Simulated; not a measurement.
Values are calculated unless marked as measured or tabulated.
Coulomb parameter of the 6d shell of the seaborgium ion Sg+ in the model configuration [Rn] 5f14 6d4 7s1, as a second difference U = [E(n + 0.5) + E(n - 0.5) - 2 E(n)] / (0.5)^2 with all orbitals relaxed. "Bare": the charge of the atom changes with n. "Screened": the 7s shell takes up the change at fixed total charge, which measures U(6d,6d) + U(7s,7s) - 2 U(6d,7s). Level of theory: Dirac Kohn-Sham, PBE, spin-unpolarised, spherical densities, finite nucleus; open shells are shared between the two j in proportion to 2j + 1; Fermi nuclear charge, rms radius 5.97 fm (estimated from 0.836 A^(1/3) + 0.57 fm) (a radial shooting solver on a logarithmic mesh with Libxc functionals). Estimate both.

Answer. U(bare) = 8.541 eV, U(screened by 7s) = 0.302 eV.

Run times: 5 timed runs behind this took 0.23 s of wall time each, on one thread (processor not recorded).
